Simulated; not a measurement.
Consider the ligand exchange at the Si–C bond: `BC[SiH2]O` + `N#CN` → `N#CN[SiH2]O` + `BC`.

Computed with an electronic-structure code on PBE0-D4/def2-TZVP structures; ΔE is electronic, products minus reactants. CCSD(T)/CBS adds triple-zeta CCSD(T) − MP2 to the extrapolated MP2 energy (def2 sets, frozen cores). This one scheme is used for every species. DFT in def2-TZVPP. B3LYP here is the variant with VWN-RPA as its local correlation; programs differ in this. One conformer a species, not always the lowest.

```tsv
level	ΔE (eV)
B3LYP-D4	-0.59
HF/def2-SVP	-0.67
```

Problem. What does CCSD(T)/CBS give? (Best estimate.)

Solution. The calculation gave: -0.57 eV. The listed levels differ from it by -0.02, -0.10 eV.

Largest T1 diagnostic among the species: 0.014.

In def2-TZVPP, CCSD(T) changes the Hartree–Fock value by +0.13 eV (the triples alone add +0.02 eV) and MP2 changes it by +0.11 eV. Leaving LDA and LC-ωPBE aside and taking each functional with its dispersion term where it has one, the values, not all of them listed here, spread over 0.15 eV, from BHLYP-D4 to PBE-D4.

CCSD(T)/CBS has its own doubt, a few kJ/mol and more with outer-core shells, so smaller differences from it don't rank the levels.

Wall times of runs on species here (5 to 11 atoms): PBE0-D4/def2-TZVPP single point (4 runs), 0.85 to 3 s each; PBE0-D4/def2-TZVP vibrational analysis (4 runs), 12 s to 2.2 min each. They ran on 2 to 4 threads of various AMD EPYC and Arm Neoverse processors (where recorded). Some hosts were shared, so the times are rough. The program was a development build.
